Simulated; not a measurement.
Geometry optimisation, DFT PBE, scalar-relativistic, plane waves, PAW.

Input:

```yaml
accuracy: low
crystal:
  lattice:
    - [8.591347, 0.0, 0.0]
    - [4.295674, 7.440325, 0.0]
    - [0.0, 0.0, 17.676537]
  atoms:
    - { symbol: Al, position: [0.1111111, 0.1111111, 0.0565722] }
    - { symbol: Al, position: [0.4444444, 0.1111111, 0.0565722] }
    - { symbol: Al, position: [0.7777778, 0.1111111, 0.0565722] }
    - { symbol: Al, position: [0.1111111, 0.4444444, 0.0565722] }
    - { symbol: Al, position: [0.4444444, 0.4444444, 0.0565722] }
    - { symbol: Al, position: [0.7777778, 0.4444444, 0.0565722] }
    - { symbol: Al, position: [0.1111111, 0.7777778, 0.0565722] }
    - { symbol: Al, position: [0.4444444, 0.7777778, 0.0565722] }
    - { symbol: Al, position: [0.7777778, 0.7777778, 0.0565722] }
    - { symbol: Al, position: [-0.1111111, 0.2222222, 0.1888531] }
    - { symbol: Al, position: [0.2222222, 0.2222222, 0.1888531] }
    - { symbol: Al, position: [0.5555556, 0.2222222, 0.1888531] }
    - { symbol: Al, position: [-0.1111111, 0.5555556, 0.1888531] }
    - { symbol: Al, position: [0.2222222, 0.5555556, 0.1888531] }
    - { symbol: Al, position: [0.5555556, 0.5555556, 0.1888531] }
    - { symbol: Al, position: [-0.1111111, 0.8888889, 0.1888531] }
    - { symbol: Al, position: [0.2222222, 0.8888889, 0.1888531] }
    - { symbol: Al, position: [0.5555556, 0.8888889, 0.1888531] }
    - { symbol: Al, position: [0.0, 0.0, 0.321134] }
    - { symbol: Al, position: [0.3333333, 0.0, 0.321134] }
    - { symbol: Al, position: [0.6666667, 0.0, 0.321134] }
    - { symbol: Al, position: [0.0, 0.3333333, 0.321134] }
    - { symbol: Al, position: [0.3333333, 0.3333333, 0.321134] }
    - { symbol: Al, position: [0.6666667, 0.3333333, 0.321134] }
    - { symbol: Al, position: [0.0, 0.6666667, 0.321134] }
    - { symbol: Al, position: [0.3333333, 0.6666667, 0.321134] }
    - { symbol: Al, position: [0.6666667, 0.6666667, 0.321134] }
    - { symbol: Al, position: [0.8388977, 0.3325696, 0.4376727] }
basis:
  ecutwfc: 420.0
kpoints:
  mp_grid: { grid: [2, 2, 1] }
hamiltonian:
  xc: pbe
  pseudopotentials: { kind: paw, paw: { folder: soft_1 } }
scf:
  occupations: { method: fermi_dirac, width: 0.15 }
  lower_state_search: "off"
relax:
  f_tol: 0.08
  max_steps: 25
  adjacent_minimum: "off"
  constraints: [{ sites: [0, 1, 2, 3, 4, 5, 6, 7, 8] }]
```

Launched with:

```bash
$ dft run input.yaml --threads 2 --pin off --max-ram 5120MiB --backend cpu --events-out ev --progress --plain --runs-dir out
```

Problem. Where does it end, and by what steps?

Solution. It converged. The force dipped under the threshold on the way, but the program's further checks kept it going. Limits of this set-up: coarse k mesh, thin slab, slab without dipole correction, low accuracy level. After 5 steps the energy has fallen by 0.240 eV; Al28 moved furthest, 0.48 Å. Joined: Al19–Al28 (3.22 → 2.76 Å).

| step | energy less start (eV) | largest force component (eV/Å) | accepted |
| --- | --- | --- | --- |
| 0 | 0.0000 | 0.889 | yes |
| 1 | -0.1942 | 0.183 | yes |
| 2 | -0.2238 | 0.076 | yes |
| 3 | -0.2301 | 0.043 | yes |
| 4 | -0.2338 | 0.037 | yes |
| 5 | -0.2403 | 0.056 | yes |

```xyz
28
Lattice="8.5913 0.0000 0.0000 4.2957 7.4403 0.0000 0.0000 0.0000 17.6765" Properties=species:S:1:pos:R:3
Al 1.432 0.827 1.000
Al 4.296 0.827 1.000
Al 7.159 0.827 1.000
Al 2.864 3.307 1.000
Al 5.728 3.307 1.000
Al 8.591 3.307 1.000
Al 4.296 5.787 1.000
Al 7.159 5.787 1.000
Al 10.023 5.787 1.000
Al 0.001 1.670 3.365
Al 2.877 1.656 3.328
Al 5.713 1.655 3.326
Al 1.434 4.149 3.356
Al 4.295 4.167 3.336
Al 7.157 4.150 3.354
Al 2.866 6.640 3.365
Al 5.725 6.640 3.365
Al 8.592 6.597 3.348
Al 0.001 0.024 5.746
Al 2.911 -0.067 5.721
Al 5.682 -0.066 5.721
Al 1.611 2.509 5.640
Al 4.296 2.476 5.689
Al 6.982 2.509 5.634
Al 2.889 5.005 5.704
Al 5.703 5.004 5.703
Al 8.591 4.853 5.792
Al 8.587 2.000 7.678
```

Whether the end is a true minimum wasn't checked by a vibrational analysis.

Time of the run: 24 s on 2 threads of Intel(R) Xeon(R) 6975P-C (Granite Rapids), with other jobs on the host, peak memory 1.5 GiB.
